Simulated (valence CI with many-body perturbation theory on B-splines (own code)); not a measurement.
Results of a calculation; reference values are marked as such.
**Fm⁶⁷⁺: magnetic and hyperfine properties of the levels**

Level of theory: valence CI with perturbative core correlation (CI+MBPT): five valence electrons over a frozen Dirac-Fock core [Ar] 3d10, radial functions for each j: 9 s, 9 p, 8 d, 6 f, 3 g, 1 h, with the one-electron correlation potential Σ1 (screened to all orders), the two-electron term Σ2, the three-electron term Σ3, Breit, model QED; selected single and double excitations, second order for the rest (own B-spline code, finite nucleus).

No measured spectrum was set against this ion. As an estimate, large intervals hold to a few tenths of a per cent, small ones and those within an open d or f shell to about a per cent. Among the levels kept, up to 540 cm⁻¹ of a level comes from second order outside the variational space, and about a tenth of that is noise between levels of different J, which matters for small intervals.

A/g_I is the dipole constant over the nuclear g factor μ/I (μ in nuclear magnetons, uniformly magnetised nucleus), B/Q the quadrupole constant per barn. Both hold the static response of the core; the bare values leave it out. Large factors of s and p1/2 electrons are usually good to 5 to 10 %; those of open d and f shells near neutrality can be off by tens of per cent, and small factors of p3/2, d and f electrons come from cancelling terms and can be off by a factor of two or in sign, in half-filled shells by more. B is blank for J = 1/2, where it vanishes, and for nearly pure S terms. Energies count from the lowest level.

Levels are named by their leading jj configuration (3d3/2^4 stands for four electrons in 3d with j = 3/2), which in mixed levels can hold well under half, so a name can repeat and another be missing. Letters in brackets count levels of one name in rising energy.

| Level | E (eV) | g | A/g_I (MHz) | A/g_I bare | B/Q (MHz/b) | B/Q bare |
| --- | --- | --- | --- | --- | --- | --- |
| (4s^2 4p1/2^2 4p3/2) J=3/2 | 0.0 | 1.332 | 190000 | 183000 | 418000 | 408000 |
| (4s^2 4p1/2^2 4d3/2) J=3/2 | 250.8 | 0.783 | 101000 | 101000 | 78000 | 77300 |
| (4s^2 4p1/2^2 4d5/2) J=5/2 | 359.2 | 1.193 | 38300 | 39000 | 62100 | 61200 |
| (4s^2 4p1/2 4p3/2^2) J=3/2 | 481.8 | 1.457 | -456000 | -448000 | 19500 | 19100 |
| (4s^2 4p1/2 4p3/2^2) J=5/2 | 489.7 | 1.188 | 840000 | 817000 | -1160 | -1100 |
| (4s^2 4p1/2 4p3/2^2) J=1/2 | 500.4 | 0.650 | 3430000 | 3350000 |  |  |
| (4s^2 4p1/2^2 4f5/2) J=5/2 | 631.3 | 0.845 | 18700 | 20900 | 9810 | 7630 |
| (4s 4p1/2^2 4p3/2^2) J=5/2 | 656.7 | 1.460 | 1940000 | 1880000 | 55600 | 54400 |
| (4s^2 4p1/2^2 4f7/2) J=7/2 | 665.0 | 1.135 | 12200 | 13500 | 2680 | -895 |
| (4s 4p1/2^2 4p3/2^2) J=1/2 | 680.4 | 2.020 | 8750000 | 8530000 |  |  |
| (4s 4p1/2^2 4p3/2^2) J=3/2 | 682.2 | 1.177 | -1480000 | -1440000 | -38000 | -37200 |
| (4s^2 4p1/2 4p3/2 4d3/2) J=5/2 [a] | 730.8 | 0.959 | 628000 | 613000 | -39100 | -37700 |
| (4s^2 4p1/2 4p3/2 4d3/2) J=3/2 [a] | 732.2 | 0.891 | 592000 | 579000 | -250000 | -244000 |
| (4s^2 4p1/2 4p3/2 4d3/2) J=1/2 [a] | 732.3 | 0.190 | 1470000 | 1440000 |  |  |
| (4s^2 4p1/2 4p3/2 4d3/2) J=7/2 | 739.3 | 1.012 | 614000 | 600000 | 483000 | 473000 |
| (4s^2 4p1/2 4p3/2 4d3/2) J=5/2 [b] | 762.2 | 1.143 | -123000 | -120000 | 448000 | 438000 |
| (4s^2 4p1/2 4p3/2 4d3/2) J=3/2 [b] | 765.9 | 1.188 | 17200 | 15700 | 34800 | 33400 |
| (4s^2 4p1/2 4p3/2 4d3/2) J=1/2 [b] | 767.0 | 1.678 | 1330000 | 1290000 |  |  |
| (4s^2 4p1/2 4p3/2 4d5/2) J=7/2 [a] | 827.2 | 1.305 | -276000 | -269000 | 457000 | 446000 |
| (4s^2 4p1/2 4p3/2 4d5/2) J=9/2 | 836.4 | 1.178 | 465000 | 454000 | 474000 | 463000 |
| (4s^2 4p1/2 4p3/2 4d5/2) J=3/2 [a] | 838.2 | 1.325 | -615000 | -598000 | -167000 | -163000 |
| (4s^2 4p1/2 4p3/2 4d5/2) J=5/2 [a] | 841.2 | 1.108 | 680000 | 665000 | -306000 | -298000 |
| (4s^2 4p1/2 4p3/2 4d5/2) J=5/2 [b] | 855.3 | 1.291 | -315000 | -307000 | -3590 | -3170 |
| (4s^2 4p1/2 4p3/2 4d5/2) J=7/2 [b] | 857.9 | 1.133 | 559000 | 546000 | -32500 | -31300 |
| (4s^2 4p1/2 4p3/2 4d5/2) J=3/2 [b] | 861.9 | 0.936 | 1080000 | 1050000 | 42300 | 41500 |
| (4s^2 4p1/2 4p3/2 4d5/2) J=1/2 | 863.9 | 1.215 | -1140000 | -1100000 |  |  |
| (4s 4p1/2^2 4p3/2 4d3/2) J=5/2 [a] | 904.4 | 1.243 | 1470000 | 1430000 | 140000 | 137000 |
| (4s 4p1/2^2 4p3/2 4d3/2) J=3/2 [a] | 905.3 | 1.250 | 740000 | 720000 | 5460 | 4710 |
| (4s 4p1/2^2 4p3/2 4d3/2) J=1/2 [a] | 905.8 | 2.301 | 4740000 | 4610000 |  |  |
| (4s 4p1/2^2 4p3/2 4d3/2) J=7/2 | 912.8 | 1.222 | 1410000 | 1370000 | 473000 | 463000 |
| (4s 4p1/2^2 4p3/2 4d3/2) J=3/2 [b] | 927.0 | 1.004 | 714000 | 696000 | -225000 | -220000 |
| (4s 4p1/2^2 4p3/2 4d3/2) J=5/2 [b] | 934.6 | 0.924 | -646000 | -630000 | 286000 | 281000 |
| (4s 4p1/2^2 4p3/2 4d3/2) J=1/2 [b] | 935.6 | 0.542 | 1470000 | 1430000 |  |  |
| (4s^2 4p3/2^3) J=3/2 | 983.6 | 1.314 | 192000 | 185000 | -437000 | -427000 |
| (4s^2 4p1/2 4d3/2^2) J=5/2 | 987.8 | 0.758 | 730000 | 715000 | 29800 | 29100 |
| (4s 4p1/2^2 4p3/2 4d5/2) J=9/2 | 999.0 | 1.333 | 1090000 | 1060000 | 476000 | 465000 |
| (4s 4p1/2^2 4p3/2 4d5/2) J=5/2 [a] | 1013.7 | 1.366 | 1730000 | 1690000 | -241000 | -235000 |
| (4s^2 4p1/2 4d3/2^2) J=1/2 | 1016.1 | 0.643 | 3420000 | 3340000 |  |  |
| (4s 4p1/2^2 4p3/2 4d5/2) J=7/2 [a] | 1021.0 | 1.258 | 546000 | 533000 | 256000 | 251000 |
| (4s^2 4p1/2 4d3/2^2) J=3/2 | 1021.2 | 0.958 | -804000 | -782000 | -115000 | -112000 |

Cost: the run behind this needed 3.4 min of wall time on one thread of Arm Neoverse V2. The host was shared, so the time is rough.
